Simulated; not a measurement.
Problem. The mean radii <r> (bohr) of the occupied orbitals of an atom or ion are listed with their occupations. All-electron calculation, Dirac Kohn-Sham, AM05, spin-unpolarised, spherical densities, point nucleus. Program: a radial shooting solver on a logarithmic mesh with Libxc functionals.

| orbital | occ. | <r> |
|---|---|---|
| 1s1/2 | 2 | 0.01101 |
| 2s1/2 | 2 | 0.04532 |
| 2p1/2 | 2 | 0.03590 |
| 2p3/2 | 4 | 0.04811 |
| 3s1/2 | 2 | 0.1192 |
| 3p1/2 | 2 | 0.1111 |
| 3p3/2 | 4 | 0.1329 |
| 3d3/2 | 4 | 0.1136 |
| 3d5/2 | 6 | 0.1198 |
| 4s1/2 | 2 | 0.2565 |
| 4p1/2 | 2 | 0.2531 |
| 4p3/2 | 4 | 0.2939 |
| 4d3/2 | 4 | 0.2863 |
| 4d5/2 | 6 | 0.2976 |
| 4f5/2 | 6 | 0.2782 |
| 4f7/2 | 8 | 0.2835 |
| 5s1/2 | 2 | 0.5148 |
| 5p1/2 | 2 | 0.5279 |
| 5p3/2 | 4 | 0.6120 |
| 5d3/2 | 4 | 0.6599 |
| 5d5/2 | 6 | 0.6874 |
| 6s1/2 | 2 | 1.109 |
| 6p1/2 | 2 | 1.216 |
| 6p3/2 | 4 | 1.476 |
| 5f5/2 | 6 | 0.8871 |
| 5f7/2 | 8 | 0.9133 |
| 7s1/2 | 1 | 2.750 |
| 6d3/2 | 0.8 | 2.087 |
| 6d5/2 | 1.2 | 2.214 |

Name the element and its charge. Open shells, if any, are shared by 2j + 1.

Solution. Z = 105, dubnium, charge +2: Db2+ in [Rn] 5f14 6d2 7s1. The 1s radius gives Z: for a bare nucleus <r> = (2 gamma + 1)/(2Z) with gamma = sqrt(1 - (Z/c)^2), 0.01088 bohr for Z = 105, and screening makes it slightly larger (0.01101 here). The occupations add up to 103, and the charge is Z minus that.

Time and hardware: the run behind this took 0.23 s (wall time) on one thread (processor not recorded).
